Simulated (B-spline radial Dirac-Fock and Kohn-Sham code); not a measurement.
## The free tennessine atom: differential elastic cross section for electrons at 45.5 keV

These are calculated numbers from a radial atomic solver; the model is relativistic (Dirac) partial waves in the static field of the Dirac-Fock atom with Furness-McCarthy exchange, without polarisation or absorption potentials.

```
θ (°)  dσ/dΩ (a₀²/sr)  Sherman function
    0             867             0.000
   10            1.04             0.003
   20           0.121             0.003
   30          0.0363            -0.036
   40          0.0148            -0.058
   50         0.00696             0.015
   60         0.00362             0.196
   70         0.00209             0.393
   80         0.00137             0.426
   90         0.00104             0.173
  100        0.000940            -0.251
  110        0.000971            -0.590
  120         0.00108            -0.729
  130         0.00124            -0.708
  140         0.00140            -0.602
  150         0.00156            -0.461
  160         0.00168            -0.308
  170         0.00176            -0.154
  180         0.00179             0.000
```

The total elastic cross section is 2.02 a₀², the first transport cross section 0.0307 a₀² and the second, weighted with (3/2) sin²θ, 0.0560 a₀². The mean deflection is ⟨1 − cos θ⟩ = 0.0152, and 0.37 % of the collisions scatter beyond 90°.

On this grid of angles the cross section has a minimum near 100°.
